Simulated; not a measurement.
Geometry optimisation, DFT PBE-D3(BJ), scalar-relativistic, plane waves, PAW.

input.yaml

```yaml
accuracy: low
crystal:
  lattice:
    - [7.829735, 0.0, 0.0]
    - [0.0, 7.829735, 0.0]
    - [0.0, 0.0, 7.829735]
  atoms:
    - { symbol: Cl, position: [0.1254831, 1.0139746, 0.2149149] }
    - { symbol: Cl, position: [0.1907116, 0.9248712, -0.0175532] }
    - { symbol: Cl, position: [0.6677292, 0.9659771, 0.9517125] }
    - { symbol: Cl, position: [0.6006667, 0.7582064, 0.8154424] }
    - { symbol: Cl, position: [0.2830728, 0.2987068, 0.4628957] }
    - { symbol: Cl, position: [0.4919741, 0.325706, 0.6107701] }
    - { symbol: Cl, position: [1.0470597, 0.4949063, 0.93166] }
    - { symbol: Cl, position: [0.9230179, 0.2728084, 0.8926507] }
    - { symbol: Cl, position: [0.7539156, 0.8815248, 0.3889314] }
    - { symbol: Cl, position: [0.7753335, 0.6912533, 0.2169616] }
    - { symbol: Cl, position: [0.3931819, 0.6318163, 0.4508562] }
    - { symbol: Cl, position: [0.2163835, 0.6948567, 0.6269351] }
    - { symbol: Cl, position: [0.9346855, 0.2837017, 0.2916225] }
    - { symbol: Cl, position: [0.7210831, 0.3435941, 0.1611522] }
    - { symbol: Cl, position: [0.4195496, 0.2202377, 0.9311525] }
    - { symbol: Cl, position: [0.3782677, 0.4717153, 0.8952306] }
basis:
  ecutwfc: 420.0
kpoints:
  mp_grid: { grid: [1, 1, 1] }
hamiltonian:
  xc: pbe
  dispersion: d3bj
scf:
  occupations: { method: fermi_dirac, width: 0.05 }
  lower_state_search: "off"
relax:
  f_tol: 0.3
  max_steps: 15
  adjacent_minimum: "off"
```

Run as:

```bash
$ dft run input.yaml --threads 1 --pin off --max-ram 3072MiB --backend cpu --events-out ev --progress --plain --runs-dir out
```

Q: Where does it end, and by what steps?

A: It did not converge within its limit. Limits of this set-up: coarse k mesh, low accuracy level. After 14 steps the energy has fallen by 6.222 eV; Cl13 moved furthest, 2.11 Å.

| step | energy less start (eV) | largest force component (eV/Å) | accepted |
| --- | --- | --- | --- |
| 0 | 0.0000 | 2.436 | yes |
| 1 | -2.1119 | 1.059 | yes |
| 2 | -3.2438 | 0.547 | yes |
| 3 | -3.7388 | 0.587 | yes |
| 4 | -4.0319 | 0.659 | yes |
| 5 | -4.2364 | 0.514 | yes |
| 6 | -4.3859 | 0.413 | yes |
| 7 | -4.5012 | 0.322 | yes |
| 8 | -4.6120 | 0.351 | yes |
| 9 | -4.7751 | 0.355 | yes |
| 10 | -4.9444 | 0.438 | yes |
| 11 | -5.1733 | 0.527 | yes |
| 12 | -5.4980 | 0.461 | yes |
| 13 | -5.8872 | 0.508 | yes |
| 14 | -6.2221 | 0.313 | yes |

```xyz
16
Lattice="7.8297 0.0000 0.0000 0.0000 7.8297 0.0000 0.0000 0.0000 7.8297" Properties=species:S:1:pos:R:3
Cl 1.028 6.990 1.076
Cl 1.448 6.493 -0.885
Cl 4.669 7.928 6.893
Cl 5.297 6.074 6.129
Cl 1.741 2.109 4.064
Cl 3.856 2.068 4.257
Cl 8.088 3.924 7.050
Cl 6.921 2.235 6.976
Cl 5.891 7.274 2.336
Cl 5.914 5.155 2.321
Cl 3.030 5.487 3.252
Cl 1.345 6.294 4.045
Cl 6.685 2.157 4.291
Cl 6.338 2.234 2.119
Cl 3.469 2.188 7.956
Cl 4.135 4.001 7.217
```

The run took 29 s on 1 thread of Arm Neoverse V2, with other jobs on the host, peak memory 0.41 GiB.
